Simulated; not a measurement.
Cl4+, 13 electrons, occupied as [Ne] 3s1 3p1 4p1 (not the ground configuration). Calculated with a radial shooting solver on a logarithmic mesh with Libxc functionals: non-relativistic Kohn-Sham, SCAN, spin-polarised, spherical densities, point nucleus; open shells are filled with parallel spins first; meta-GGA in the generalised Kohn-Sham scheme.

Local quantities along the radius. ELF = 1/(1 + alpha^2) is the electron localisation function; alpha = (tau - tau_W)/tau_unif compares the Pauli kinetic energy density with that of the uniform gas (summed over spins); s = |grad rho|/(2 (3 pi^2)^(1/3) rho^(4/3)) is the reduced gradient; -r V(r) is the screened charge that the Kohn-Sham potential of spin up presents (atomic units); 4 pi r^2 rho is in e/bohr.

| r (bohr) | ELF | alpha | s | -r V(r) | 4 pi r^2 rho |
|---|---|---|---|---|---|
| 0.004343 | 1.000 | 0.01099 | 0.3908 | 16.83 | 0.6579 |
| 0.004936 | 1.000 | 0.01129 | 0.3934 | 16.81 | 0.8329 |
| 0.00561 | 1.000 | 0.01164 | 0.3963 | 16.78 | 1.051 |
| 0.006377 | 1.000 | 0.01206 | 0.3997 | 16.74 | 1.323 |
| 0.007306 | 1.000 | 0.01258 | 0.4038 | 16.70 | 1.683 |
| 0.008303 | 1.000 | 0.01317 | 0.4083 | 16.65 | 2.102 |
| 0.009437 | 1.000 | 0.01388 | 0.4135 | 16.60 | 2.612 |
| 0.01073 | 1.000 | 0.01473 | 0.4194 | 16.54 | 3.230 |
| 0.01219 | 1.000 | 0.01576 | 0.4262 | 16.47 | 3.970 |
| 0.01385 | 1.000 | 0.01701 | 0.4340 | 16.40 | 4.847 |
| 0.01575 | 1.000 | 0.01857 | 0.4431 | 16.31 | 5.873 |
| 0.0179 | 1.000 | 0.02052 | 0.4536 | 16.21 | 7.054 |
| 0.02034 | 0.999 | 0.02299 | 0.4657 | 16.10 | 8.389 |
| 0.02312 | 0.999 | 0.02617 | 0.4798 | 15.97 | 9.866 |
| 0.02628 | 0.999 | 0.03032 | 0.4962 | 15.83 | 11.46 |
| 0.02986 | 0.999 | 0.03585 | 0.5153 | 15.68 | 13.12 |
| 0.03421 | 0.998 | 0.04394 | 0.5392 | 15.49 | 14.88 |
| 0.03889 | 0.997 | 0.05466 | 0.5655 | 15.29 | 16.44 |
| 0.0442 | 0.995 | 0.07000 | 0.5962 | 15.08 | 17.80 |
| 0.05023 | 0.992 | 0.09256 | 0.6318 | 14.84 | 18.84 |
| 0.05709 | 0.984 | 0.1267 | 0.6726 | 14.58 | 19.45 |
| 0.06489 | 0.969 | 0.1799 | 0.7185 | 14.31 | 19.55 |
| 0.07375 | 0.935 | 0.2645 | 0.7676 | 14.03 | 19.10 |
| 0.08382 | 0.862 | 0.4004 | 0.8153 | 13.76 | 18.16 |
| 0.09526 | 0.726 | 0.6150 | 0.8521 | 13.41 | 16.86 |
| 0.1083 | 0.526 | 0.9487 | 0.8597 | 12.79 | 15.42 |
| 0.1231 | 0.354 | 1.349 | 0.8139 | 12.51 | 14.14 |
| 0.1399 | 0.254 | 1.714 | 0.7030 | 11.94 | 13.32 |
| 0.159 | 0.233 | 1.815 | 0.5458 | 11.53 | 13.17 |
| 0.1821 | 0.292 | 1.558 | 0.3920 | 11.09 | 13.86 |
| 0.207 | 0.418 | 1.179 | 0.3103 | 10.26 | 15.17 |
| 0.2352 | 0.585 | 0.8428 | 0.2937 | 10.44 | 16.80 |
| 0.2674 | 0.724 | 0.6179 | 0.3272 | 9.673 | 18.27 |
| 0.3039 | 0.807 | 0.4886 | 0.3898 | 9.162 | 19.08 |
| 0.3454 | 0.850 | 0.4200 | 0.4725 | 8.680 | 18.84 |
| 0.3925 | 0.865 | 0.3951 | 0.5747 | 8.229 | 17.41 |
| 0.4461 | 0.855 | 0.4116 | 0.7010 | 7.836 | 14.92 |
| 0.5071 | 0.808 | 0.4880 | 0.8578 | 7.522 | 11.81 |
| 0.5763 | 0.668 | 0.7054 | 1.044 | 6.867 | 8.628 |
| 0.655 | 0.424 | 1.167 | 1.226 | 6.262 | 5.908 |
| 0.7444 | 0.200 | 2.000 | 1.297 | 6.235 | 3.972 |
| 0.8461 | 0.153 | 2.355 | 1.116 | 6.091 | 2.872 |
| 0.9694 | 0.306 | 1.505 | 0.7940 | 6.085 | 2.390 |
| 1.102 | 0.609 | 0.8006 | 0.6884 | 6.443 | 2.226 |
| 1.252 | 0.765 | 0.5547 | 0.8193 | 5.720 | 2.042 |
| 1.423 | 0.755 | 0.5703 | 1.093 | 5.678 | 1.702 |
| 1.617 | 0.486 | 1.029 | 1.450 | 5.181 | 1.250 |
| 1.838 | 0.148 | 2.401 | 1.735 | 4.770 | 0.8327 |
| 2.089 | 0.037 | 5.073 | 1.511 | 4.904 | 0.5715 |
| 2.375 | 0.039 | 4.995 | 0.8444 | 4.855 | 0.4853 |
| 2.699 | 0.128 | 2.604 | 0.5970 | 4.846 | 0.4914 |
| 3.068 | 0.355 | 1.347 | 0.8766 | 4.903 | 0.4844 |
| 3.486 | 0.441 | 1.125 | 1.407 | 4.622 | 0.4046 |
| 3.963 | 0.414 | 1.189 | 2.199 | 5.330 | 0.2727 |
| 4.54 | 0.268 | 1.654 | 3.600 | 4.065 | 0.1368 |
| 5.16 | 0.114 | 2.794 | 5.961 | 4.107 | 0.05403 |
| 5.864 | 0.029 | 5.761 | 10.52 | 4.180 | 0.01596 |
| 6.665 | 0.005 | 14.68 | 20.19 | 4.134 | 0.003446 |
| 7.575 | 0.000 | 47.07 | 42.79 | 4.071 | 0.0005280 |

On this mesh the ELF has minima near r = 0.16, 0.85, 2.1 bohr, which separate the shells, and maxima near 0.39 (0.86), 1.3 (0.76), 3.5 (0.44).

Timing: the run behind this took 0.17 s on one thread of Intel Xeon Platinum 8375C. The host was shared with other jobs, which can slow a run.
